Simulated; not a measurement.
C3H12BNO (SMILES BO.CN(C)C), singlet, geometry from GFN2-xTB, atoms displaced at random by about 0.03 Å a coordinate; the program with R2SCAN/STO-3G, gradient.

The program was given this input:
Input:
```yaml
crystal:
  periodic: [false, false, false]
  atoms:
    - {symbol: B, position_ang: [-1.20325624, 0.11428060, 0.67134102]}
    - {symbol: H, position_ang: [-1.60028297, -0.97080077, 0.91258578]}
    - {symbol: H, position_ang: [-1.97291914, 0.75777521, -0.01877443]}
    - {symbol: O, position_ang: [-0.74382712, 0.75144894, 1.84217442]}
    - {symbol: H, position_ang: [-0.78673781, 1.65582767, 1.79771320]}
    - {symbol: C, position_ang: [1.08916315, -0.97319354, 0.36359409]}
    - {symbol: N, position_ang: [0.13922662, -0.17119416, -0.37761443]}
    - {symbol: C, position_ang: [0.78238063, 1.08482390, -0.72985429]}
    - {symbol: C, position_ang: [-0.21399772, -0.90705049, -1.57820003]}
    - {symbol: H, position_ang: [2.04669360, -1.05900660, -0.20910138]}
    - {symbol: H, position_ang: [0.66349523, -1.95990826, 0.57755624]}
    - {symbol: H, position_ang: [1.37774308, -0.54898580, 1.28581560]}
    - {symbol: H, position_ang: [-0.01469328, 1.76851679, -1.18554764]}
    - {symbol: H, position_ang: [1.65326258, 0.97299687, -1.34178339]}
    - {symbol: H, position_ang: [1.07554765, 1.58005454, 0.20841265]}
    - {symbol: H, position_ang: [0.58872145, -1.06497129, -2.27091413]}
    - {symbol: H, position_ang: [-0.78342826, -1.77427206, -1.35582799]}
    - {symbol: H, position_ang: [-1.02868600, -0.22245542, -2.11184050]}
basis:
  gaussian:
    orbitals: STO-3G
hamiltonian:
  xc: r2scan
output: {forces: true}
```

The log (banner, timings and long lists left out):

```
Functional definition: r2SCAN
602 factors; integrals over basis functions are off by at most 4.2e-5 eV
mean field evaluation 1: about -7420.0702 eV, gradient 2.1e1 eV
mean field evaluation 2: about -7419.1358 eV, gradient 2.9e1 eV
mean field evaluation 4: about -7421.4807 eV, gradient 9.5e-1 eV
mean field evaluation 8: about -7421.3147 eV, gradient 4.5e-2 eV
mean field -7421.31471496 eV, -272.7282854271 hartree, gradient 6.1e-6 eV, S^2 0.000000; 0 other end points of the search recorded, 0 dependent functions left out
the calculation of the forces begins
reference -7421.31472208 eV, -272.7282856888 hartree; 25, 25 occupied and 17, 17 virtual orbitals, 602 factors
Total energy: -7421.31472208 eV, -272.7282856888 hartree
Atom 0 at    -1.203256     0.114281     0.671341 Å, force    -2.095696     1.154442     0.321568 eV/Å
Atom 1 at    -1.600283    -0.970801     0.912586 Å, force     0.296262    -0.244350    -0.298780 eV/Å
Atom 2 at    -1.972919     0.757775    -0.018774 Å, force     0.758726    -0.470680     0.123772 eV/Å
Atom 3 at    -0.743827     0.751449     1.842174 Å, force     1.014191    -7.693843     0.914654 eV/Å
Atom 4 at    -0.786738     1.655828     1.797713 Å, force    -0.540297     7.359984    -0.915101 eV/Å
Atom 5 at     1.089163    -0.973194     0.363594 Å, force     2.909814    -2.652493    -0.255583 eV/Å
Atom 6 at     0.139227    -0.171194    -0.377614 Å, force    -0.930427    -0.031926     1.227951 eV/Å
Atom 7 at     0.782381     1.084824    -0.729854 Å, force    -1.574799     3.970451     0.220588 eV/Å
Atom 8 at    -0.213998    -0.907050    -1.578200 Å, force    -4.442453     2.912571    -3.432182 eV/Å
Atom 9 at     2.046694    -1.059007    -0.209101 Å, force    -0.578753    -0.380556     0.015066 eV/Å
Atom 10 at     0.663495    -1.959908     0.577556 Å, force    -0.053210    -0.170524    -0.187502 eV/Å
Atom 11 at     1.377743    -0.548986     1.285816 Å, force    -0.099837     1.322021     1.913967 eV/Å
Atom 12 at    -0.014693     1.768517    -1.185548 Å, force     1.283555    -1.039293     0.160480 eV/Å
Atom 13 at     1.653263     0.972997    -1.341783 Å, force     0.974510    -0.276743    -1.086007 eV/Å
Atom 14 at     1.075548     1.580055     0.208413 Å, force     0.105441    -0.104288     0.161950 eV/Å
Atom 15 at     0.588721    -1.064971    -2.270914 Å, force     1.209622    -0.381675    -0.540611 eV/Å
Atom 16 at    -0.783428    -1.774272    -1.355828 Å, force    -0.315287    -1.795994     0.721203 eV/Å
Atom 17 at    -1.028686    -0.222455    -2.111841 Å, force     2.078637    -1.477104     0.934567 eV/Å
Dipole moment:     0.817791     0.062690    -0.707594 e Å
```
